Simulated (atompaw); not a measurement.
**Fe (Z = 26): PAW (atompaw) pseudisation with PBE, scalar-relativistic reference atom.**

atompaw 4.2.0.5 input, output lines left out:

```
Fe 26
GGA-PBE scalarrelativistic loggrid 1500 logderivrange -2 5 176
4 4 3 0 0 0
4 0 1
4 1 0
3 2 7
0 0 0
c
c
c
v
c
c
v
v
2
3.00 2.85 2.55 2.30
y
3.3
n
y
1.15
n
y
0.3
n
custom rrkj gramschmidtortho sinc
3 -0.5 ultrasoft
1.75
1.75
3.00
3.00
1.35
1.35
```

Does this generation succeed?

No. atompaw 4.2.0.5 stopped with "atompaw: The overlap operator has at least one negative eigenvalue!": the overlap operator built from these waves and projectors is not positive definite.

Run time: the atompaw run behind this lasted 10 s of wall time on one thread (processor not recorded).
